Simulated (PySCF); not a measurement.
NMR data simulated for an unnamed compound:

¹H NMR (400 MHz, computed): δ 5.45 (q, 2H), 3.36 (t, 3H), 1.46 (s, 6H).

¹³C{¹H} NMR (computed): δ 135.3 (C), 76.3 (C), 24.8 (CH3).

- σ from GIAO-PBE0/pcSseg-1
- coordinates at the GFN2-xTB level
- code: PySCF 2.14
- isolated molecule, non-relativistic Hamiltonian, one averaged value for each set of equivalent atoms, one computed conformer

Referencing at the same level of theory: TMS for ¹H (31.72 ppm), ¹³C (186.93 ppm).

Q: Which of these does the molecule contain: an OH group, a Si–H bond, a CF3 group, an aldehyde, an amide?

A: 
- An OH group: no.
- A Si–H bond: yes (δH 5.45 (q)).
- A CF3 group: yes (δC 135.3).
- An aldehyde: no.
- An amide: no.

The data belong to `CC(C)(O[SiH2][SiH3])C(F)(F)F`, C$_{4}$H$_{11}$F$_{3}$OSi$_{2}$; they needn't prove each group on their own.

Carbon signals by region: 1 in the sp2 and nitrile region (100–160 ppm), 1 at 50–100 ppm, 1 below 50 ppm.

Splittings by ¹⁹F in the carbon and heteronuclear signals aren't shown, as no couplings were computed. Shifts are as computed. Against solution values, carbons near 30 ppm lie about +3 ppm off and those near 130 ppm about +5 ppm. Of 1211 compounds with measured shifts, 218 miss one by over three times the rms of a fit or turn the order of signals round; such compounds aren't used in these exercises. Multiplicities follow the n + 1 count of equivalent neighbours, as no J values were calculated; m marks all less simple cases, F and P coupling included.

Run time: the PBE0/pcSseg-1 NMR shielding run behind this (21 atoms in its input) took 75 s (wall time) on one thread of Arm Neoverse V2, with a peak memory of 1.1 GiB. The host was shared, so the time is rough.
